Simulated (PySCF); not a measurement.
PySCF input (M06-2X/def2-TZVPD):

```python
from pyscf import gto, scf, dft

mol = gto.M(
    atom='''
    N    -0.00000000   -0.00000000   -1.01096879
    P     0.00000000    0.00000000    0.47178544
    ''',
    basis='def2-tzvpd',
    charge=0,
    spin=2,
    symmetry='C2v',
    verbose=4,
)

mf = dft.UKS(mol, xc='m062x').density_fit(auxbasis='def2-universal-jkfit')
mf.grids.level = 4
mf.conv_tol = 1e-9
mf.max_cycle = 100
mf.max_memory = 1500
mf.kernel()
if not mf.converged:
    mf = mf.newton()
    mf.kernel(mf.make_rdm1())
mf.analyze()
```

End of the output:

```
Extra cycle  E= -395.907153886264  delta_E= -5.83e-11  |g|= 6.3e-06  |ddm|= 1e-05
converged SCF energy = -395.907153886264  <S^2> = 2.0178141  2S+1 = 3.0118527
**** SCF Summaries ****
Total Energy =                        -395.907153886263814
Nuclear Repulsion Energy =              37.473241365563325
One-electron Energy =                 -620.004841538403070
Two-electron Energy =                  186.624446286575903
Two-electron Coulomb Energy =          216.660566984865227
DFT Exchange-Correlation Energy =      -30.036120698289334
HOMO-LUMO gap [eV] =                     1.279498374930343
Wave-function symmetry = B1
alpha occupancy for each irrep:     A1   A2   B1   B2
                                     7    0    3    2
beta  occupancy for each irrep:     A1   A2   B1   B2
                                     6    0    2    2
**** MO energy ****
alpha MO #1 (A1 #1), energy= -78.0905634127192 occ= 1
alpha MO #2 (A1 #2), energy= -14.8195082248686 occ= 1
alpha MO #3 (A1 #3), energy= -6.9035591469631 occ= 1
alpha MO #4 (A1 #4), energy= -5.02224650756038 occ= 1
alpha MO #5 (B1 #1), energy= -5.01930404967478 occ= 1
alpha MO #6 (B2 #1), energy= -5.01685731705898 occ= 1
alpha MO #7 (A1 #5), energy= -1.00732620939547 occ= 1
alpha MO #8 (A1 #6), energy= -0.621349671904728 occ= 1
alpha MO #9 (A1 #7), energy= -0.462947816082799 occ= 1
alpha MO #10 (B1 #2), energy= -0.458208028937787 occ= 1
alpha MO #11 (B2 #2), energy= -0.433017426765995 occ= 1
alpha MO #12 (B1 #3), energy= -0.224247797011797 occ= 1
alpha MO #13 (B2 #3), energy= -0.0674569451963203 occ= 0
alpha MO #14 (A1 #8), energy= 0.0514344952004376 occ= 0
alpha MO #15 (A1 #9), energy= 0.0598907089006581 occ= 0
alpha MO #16 (A1 #10), energy= 0.132030977092407 occ= 0
alpha MO #17 (A1 #11), energy= 0.140543945274862 occ= 0
alpha MO #18 (A2 #1), energy= 0.143576024175809 occ= 0
alpha MO #19 (B2 #4), energy= 0.179525377141784 occ= 0
alpha MO #20 (B1 #4), energy= 0.18609404424772 occ= 0
alpha MO #21 (B1 #5), energy= 0.228826154663579 occ= 0
alpha MO #22 (B2 #5), energy= 0.228932695304186 occ= 0
alpha MO #23 (A1 #12), energy= 0.239405579965808 occ= 0
alpha MO #24 (A1 #13), energy= 0.304566329223515 occ= 0
alpha MO #25 (B2 #6), energy= 0.381737070180709 occ= 0
alpha MO #26 (A1 #14), energy= 0.382007463045404 occ= 0
alpha MO #27 (B1 #6), energy= 0.382087513789889 occ= 0
alpha MO #28 (A2 #2), energy= 0.385773974308765 occ= 0
alpha MO #29 (A1 #15), energy= 0.424964703034444 occ= 0
alpha MO #30 (A1 #16), energy= 0.449341900940826 occ= 0
alpha MO #31 (A2 #3), energy= 0.451838618590428 occ= 0
alpha MO #32 (B2 #7), energy= 0.549184782566141 occ= 0
alpha MO #33 (B1 #7), energy= 0.550264954545863 occ= 0
alpha MO #34 (A1 #17), energy= 0.56025409097494 occ= 0
alpha MO #35 (B2 #8), energy= 0.654083820978131 occ= 0
alpha MO #36 (B1 #8), energy= 0.663564211323809 occ= 0
alpha MO #37 (A1 #18), energy= 0.706277091188628 occ= 0
alpha MO #38 (A1 #19), energy= 0.762097315409914 occ= 0
alpha MO #39 (A1 #20), energy= 0.811752710731593 occ= 0
alpha MO #40 (B1 #9), energy= 1.20939001053051 occ= 0
alpha MO #41 (B2 #9), energy= 1.2121062888394 occ= 0
alpha MO #42 (A1 #21), energy= 1.23292856257442 occ= 0
alpha MO #43 (A2 #4), energy= 1.23425689252784 occ= 0
alpha MO #44 (B1 #10), energy= 1.33418916001779 occ= 0
alpha MO #45 (A1 #22), energy= 1.33580367324072 occ= 0
alpha MO #46 (B2 #10), energy= 1.33734524285912 occ= 0
alpha MO #47 (A1 #23), energy= 1.35990173762551 occ= 0
alpha MO #48 (A2 #5), energy= 1.36153213629852 occ= 0
alpha MO #49 (B1 #11), energy= 1.41176309676838 occ= 0
alpha MO #50 (B2 #11), energy= 1.4318282305989 occ= 0
alpha MO #51 (A1 #24), energy= 1.53366199848794 occ= 0
alpha MO #52 (A2 #6), energy= 1.53615074082016 occ= 0
alpha MO #53 (B1 #12), energy= 1.61115042378199 occ= 0
alpha MO #54 (B2 #12), energy= 1.61905232393729 occ= 0
alpha MO #55 (A1 #25), energy= 1.71288212434824 occ= 0
alpha MO #56 (A1 #26), energy= 1.82944566320671 occ= 0
alpha MO #57 (B1 #13), energy= 1.88520935623741 occ= 0
alpha MO #58 (B2 #13), energy= 1.88917585085333 occ= 0
alpha MO #59 (A1 #27), energy= 2.00516805249248 occ= 0
alpha MO #60 (A1 #28), energy= 2.24523833709928 occ= 0
alpha MO #61 (B1 #14), energy= 2.40496501627453 occ= 0
alpha MO #62 (B2 #14), energy= 2.40509873398227 occ= 0
alpha MO #63 (A1 #29), energy= 2.99028115329754 occ= 0
alpha MO #64 (B2 #15), energy= 3.88199101860212 occ= 0
alpha MO #65 (B1 #15), energy= 3.88328284801042 occ= 0
alpha MO #66 (A1 #30), energy= 4.00111279004081 occ= 0
alpha MO #67 (A2 #7), energy= 4.00139657261648 occ= 0
alpha MO #68 (B2 #16), energy= 4.19246826461151 occ= 0
alpha MO #69 (B1 #16), energy= 4.20206586783873 occ= 0
alpha MO #70 (A1 #31), energy= 4.55404752344779 occ= 0
alpha MO #71 (A1 #32), energy= 4.60730837572802 occ= 0
alpha MO #72 (A2 #8), energy= 4.61273779948019 occ= 0
alpha MO #73 (B1 #17), energy= 4.78823662004903 occ= 0
alpha MO #74 (B2 #17), energy= 4.79253107537558 occ= 0
alpha MO #75 (A1 #33), energy= 5.19645430358637 occ= 0
alpha MO #76 (B1 #18), energy= 7.3095620540926 occ= 0
alpha MO #77 (B2 #18), energy= 7.31995037182709 occ= 0
alpha MO #78 (A1 #34), energy= 7.91667785773588 occ= 0
alpha MO #79 (A1 #35), energy= 15.1217628372924 occ= 0
alpha MO #80 (A1 #36), energy= 31.8315143807776 occ= 0
beta  MO #1 (A1 #1), energy= -78.0837200640069 occ= 1
beta  MO #2 (A1 #2), energy= -14.8020315703628 occ= 1
beta  MO #3 (A1 #3), energy= -6.90170968430148 occ= 1
beta  MO #4 (B2 #1), energy= -5.01653903813566 occ= 1
beta  MO #5 (A1 #4), energy= -5.01164554932459 occ= 1
beta  MO #6 (B1 #1), energy= -5.00562991487276 occ= 1
beta  MO #7 (A1 #5), energy= -0.938651651547435 occ= 1
beta  MO #8 (A1 #6), energy= -0.507258540934618 occ= 1
beta  MO #9 (B2 #2), energy= -0.395225421791507 occ= 1
beta  MO #10 (B1 #2), energy= -0.377714890808099 occ= 1
beta  MO #11 (A1 #7), energy= -0.177227098617752 occ= 0
beta  MO #12 (B2 #3), energy= -0.0444667915564008 occ= 0
beta  MO #13 (B1 #3), energy= -0.0284479094137362 occ= 0
beta  MO #14 (A1 #8), energy= 0.0393930574464465 occ= 0
beta  MO #15 (A1 #9), energy= 0.0482318367279191 occ= 0
beta  MO #16 (A2 #1), energy= 0.123083612913463 occ= 0
beta  MO #17 (A1 #10), energy= 0.12376815613693 occ= 0
beta  MO #18 (A1 #11), energy= 0.129278338869881 occ= 0
beta  MO #19 (B1 #4), energy= 0.167193139407172 occ= 0
beta  MO #20 (B2 #4), energy= 0.173154645871517 occ= 0
beta  MO #21 (B1 #5), energy= 0.197479515798276 occ= 0
beta  MO #22 (B2 #5), energy= 0.208005995205789 occ= 0
[...]
```

This state (charge 0, triplet) is run at the relaxed geometry of the species with charge 0 and multiplicity 1, and is a spin state other than that species' own.
